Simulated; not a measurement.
Values are calculated unless marked as measured or tabulated.
Neutral tennessine inside a hard spherical wall (all orbitals vanish at R), configuration held at [Rn] 5f14 6d10 7s2 7p5 and not refilled when levels cross. Level of theory: scalar-relativistic Kohn-Sham, LDA (Slater exchange, VWN5 correlation), spin-polarised, spherical densities, finite nucleus; open shells are filled with parallel spins first (spin-orbit coupling, left out, can overturn this in heavy ions); Fermi nuclear charge, rms radius 6.13 fm (estimated from 0.836 A^(1/3) + 0.57 fm) (a radial shooting solver on a logarithmic mesh with Libxc functionals). Eigenvalues in eV for spin up, with the zero of energy where the potential of the charges vanishes at infinity; a dash marks a level that is unbound or too diffuse for the functional's potential to be trusted. A positive occupied level is held by the wall or, in an anion where self-interaction has pushed it up, behind a barrier. The pressure on the wall is -dE/dV.

| R (bohr) | E (hartree) | kinetic (hartree) | e(6p) | e(6d) | e(7s) | e(7p) | e(7d, empty) | e(6f, empty) | pressure (GPa) |
|---|---|---|---|---|---|---|---|---|---|
| free | -52863.4362 | 73019.230 | -103.37 | -31.409 | -24.973 | -6.569 | - | - | 0 |
| 20 | -52863.4362 | 73019.230 | -103.37 | -31.409 | -24.973 | -6.569 | 0.699 | 1.527 | < 0.0001 |
| 15 | -52863.4362 | 73019.230 | -103.37 | -31.409 | -24.973 | -6.569 | 0.912 | 2.440 | < 0.0001 |
| 8 | -52863.4328 | 73019.262 | -103.19 | -31.239 | -24.814 | -6.428 | 2.497 | 6.158 | 0.167 |
| 6 | -52863.3869 | 73019.576 | -102.04 | -30.127 | -23.809 | -5.441 | 5.605 | 9.554 | 4.27 |
| 3 | -52859.3906 | 73038.318 | -81.236 | -10.955 | -4.592 | 23.440 | 57.430 | 39.762 | 1910 |
| 2.5 | -52852.7494 | 73066.813 | -64.096 | 5.832 | 16.870 | 56.957 | 106.82 | 64.436 | 8300 |
| 1.5 | -52739.0588 | 73471.666 | 71.007 | 173.18 | 294.18 | 429.45 | 555.17 | 291.43 | 382000 |

Time and hardware: 8 timed runs behind this needed 0.32 to 0.36 s of wall time each (median 0.34 s), on one thread (processor not recorded).
